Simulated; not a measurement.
Po XXX, 55 electrons, occupied as [Kr] 4d10 4f9.

All-electron calculation, Dirac Kohn-Sham, PBE, spin-unpolarised, spherical densities, point nucleus; open shells are shared between the two j in proportion to 2j + 1. Program: a radial shooting solver on a logarithmic mesh with Libxc functionals.

Energy parts (hartree):
total: -21844.9296
kinetic: 25735.8094
electron-nucleus: -53599.3042
Hartree: 6389.0436
exchange-correlation: -370.4784

Orbitals (lengths in bohr, moments of r in powers of bohr; r(90%) holds 90 % of the orbital's charge):
| orbital | occ. | eigenvalue (hartree) | r(90%) | <r^4> | small-component weight |
|---|---|---|---|---|---|
| 1s1/2 | 2 | -3456.474 | 0.0285 | 3.130e-07 | 1.03e-01 |
| 2s1/2 | 2 | -651.3093 | 0.102 | 0.00004437 | 2.40e-02 |
| 2p1/2 | 2 | -627.3241 | 0.0887 | 0.00002603 | 2.41e-02 |
| 2p3/2 | 4 | -536.9894 | 0.101 | 0.00004321 | 2.10e-02 |
| 3s1/2 | 2 | -183.5754 | 0.247 | 0.001581 | 8.13e-03 |
| 3p1/2 | 2 | -172.7785 | 0.239 | 0.001363 | 8.07e-03 |
| 3p3/2 | 4 | -152.3864 | 0.262 | 0.001969 | 7.19e-03 |
| 3d3/2 | 4 | -134.8503 | 0.236 | 0.001277 | 7.07e-03 |
| 3d5/2 | 6 | -130.5404 | 0.242 | 0.001423 | 6.84e-03 |
| 4s1/2 | 2 | -66.75788 | 0.515 | 0.03060 | 2.99e-03 |
| 4p1/2 | 2 | -62.01566 | 0.519 | 0.03131 | 2.90e-03 |
| 4p3/2 | 4 | -56.57705 | 0.561 | 0.04277 | 2.59e-03 |
| 4d3/2 | 4 | -48.89797 | 0.568 | 0.04411 | 2.42e-03 |
| 4d5/2 | 6 | -47.83404 | 0.580 | 0.04802 | 2.34e-03 |
| 4f5/2 | 3.85714 | -37.97209 | 0.577 | 0.04546 | 2.05e-03 |
| 4f7/2 | 5.14286 | -37.69363 | 0.582 | 0.04714 | 2.02e-03 |
| 5s1/2 | 0 | -32.99237 | 0.951 | 0.3644 | 1.24e-03 |
| 5p1/2 | 0 | -30.96056 | 0.975 | 0.4012 | 1.19e-03 |
| 5p3/2 | 0 | -29.15362 | 1.03 | 0.5065 | 1.10e-03 |

The highest occupied level is 4f7/2 at -1025.7 eV. The density falls to 0.001 e/bohr^3 at r = 1.20 bohr.

Cost: the run behind this took 0.19 s (wall time) on one thread (processor not recorded).
